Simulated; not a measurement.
The numbers below are computed, except where a source is named.
Species: Hs4+. Configuration: [Xe] 4f14 5d10 5f14 6s1.5 6p6 6d4 7d0.5 (fractional occupations, a model configuration).

Code: a radial shooting solver on a logarithmic mesh with Libxc functionals. Model: scalar-relativistic Kohn-Sham, exchange-only B88, spin-polarised, spherical densities, point nucleus; open shells are filled with parallel spins first (spin-orbit coupling, left out, can overturn this in heavy ions).

Energy parts (hartree):
| part | energy |
|---|---|
| total | -42614.9730 |
| kinetic | 55469.8710 |
| electron-nucleus | -112603.9025 |
| Hartree | 15150.9233 |
| exchange | -631.8648 |

Orbitals (lengths in bohr, moments of r in powers of bohr; r(90%) holds 90 % of the orbital's charge):
| orbital | occ. | eigenvalue (hartree) | <r> | r(90%) | <r^2> |
|---|---|---|---|---|---|
| 1s up | 1 | -6439.341 | 0.01044 | 0.0198 | 0.0001580 |
| 1s down | 1 | -6439.338 | 0.01044 | 0.0198 | 0.0001580 |
| 2s up | 1 | -1289.205 | 0.04386 | 0.0693 | 0.002312 |
| 2s down | 1 | -1289.198 | 0.04386 | 0.0693 | 0.002312 |
| 2p up | 3 | -987.5783 | 0.04359 | 0.0717 | 0.002341 |
| 2p down | 3 | -987.5720 | 0.04359 | 0.0717 | 0.002341 |
| 3s up | 1 | -342.8773 | 0.1142 | 0.169 | 0.01500 |
| 3s down | 1 | -342.8742 | 0.1142 | 0.169 | 0.01500 |
| 3p up | 3 | -262.1052 | 0.1232 | 0.185 | 0.01764 |
| 3p down | 3 | -262.1021 | 0.1232 | 0.185 | 0.01764 |
| 3d up | 5 | -210.4257 | 0.1133 | 0.175 | 0.01498 |
| 3d down | 5 | -210.4208 | 0.1133 | 0.175 | 0.01498 |
| 4s up | 1 | -96.94301 | 0.2441 | 0.349 | 0.06729 |
| 4s down | 1 | -96.93658 | 0.2441 | 0.349 | 0.06728 |
| 4p up | 3 | -70.83175 | 0.2720 | 0.392 | 0.08399 |
| 4p down | 3 | -70.82552 | 0.2720 | 0.392 | 0.08398 |
| 4d up | 5 | -51.14761 | 0.2808 | 0.413 | 0.09057 |
| 4d down | 5 | -51.14036 | 0.2808 | 0.413 | 0.09057 |
| 4f up | 7 | -32.30786 | 0.2679 | 0.408 | 0.08290 |
| 4f down | 7 | -32.30102 | 0.2679 | 0.408 | 0.08288 |
| 5s up | 1 | -25.35876 | 0.4858 | 0.683 | 0.2639 |
| 5s down | 1 | -25.34434 | 0.4859 | 0.683 | 0.2639 |
| 5p up | 3 | -16.78974 | 0.5601 | 0.793 | 0.3519 |
| 5p down | 3 | -16.77612 | 0.5600 | 0.793 | 0.3518 |
| 5d up | 5 | -9.76271 | 0.6367 | 0.919 | 0.4595 |
| 5d down | 5 | -9.74626 | 0.6361 | 0.918 | 0.4583 |
| 6s up | 1 | -5.62366 | 1.018 | 1.44 | 1.154 |
| 6s down | 0.5 | -5.55408 | 1.011 | 1.42 | 1.139 |
| 6p up | 3 | -3.44655 | 1.269 | 1.81 | 1.800 |
| 6p down | 3 | -3.33333 | 1.257 | 1.79 | 1.766 |
| 5f up | 7 | -3.31916 | 0.7983 | 1.22 | 0.7470 |
| 5f down | 7 | -3.28373 | 0.7912 | 1.20 | 0.7319 |
| 6d up | 4 | -1.76442 | 1.724 | 2.51 | 3.349 |
| 7s up | 0 | -1.67615 | 2.247 | 3.16 | 5.597 |
| 6d down | 0 | -1.61735 | 1.721 | 2.52 | 3.353 |
| 7s down | 0 | -1.53565 | 2.277 | 3.21 | 5.748 |
| 7p up | 0 | -1.17535 | 2.859 | 4.03 | 9.071 |
| 7d up | 0.5 | -0.75276 | 3.917 | 5.51 | 17.06 |
| 6f up | 0 | -0.72954 | 3.188 | 4.71 | 11.49 |

The highest occupied level is 7d up at -20.484 eV. The configuration is held as typed, so some empty levels lie below it. Spin moment in Bohr magnetons: 5.

The calculation behind this took 0.48 s on one thread (processor not recorded).
